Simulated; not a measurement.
The gradient vanishes at this geometry of SiGeCl2 (point group Cs).

```xyz
4

Si    -1.0269     0.0000    -1.3445
Ge    -1.0634     0.0000     1.3295
Cl     1.0102     0.0000    -1.6961
Cl     1.0802     0.0000     1.7111
```
Charge 0, spin multiplicity 1.

Minimum or saddle, according to PBE0-D3(BJ)/def2-TZVP, restricted?

First-order saddle, 53i cm⁻¹. Harmonic wavenumbers (cm⁻¹): 53i, 110, 163, 255, 402, 534. The lowest imaginary mode moves mainly Si1, Cl3, Cl4. Stepping along it and relaxing lowers the energy by 23.0 kcal/mol: the atoms rearrange to a network that is three-dimensional, 5 bonds (2 Cl with 2 neighbours, 1 Ge with 3 neighbours, 1 Si with 3 neighbours), and the point group is then Cs (minimum). The finite-difference Hessian keeps the D3 coordination weights fixed. At the first point: The multiplicity was held at 1; other spin states were not compared, and one may lie lower.
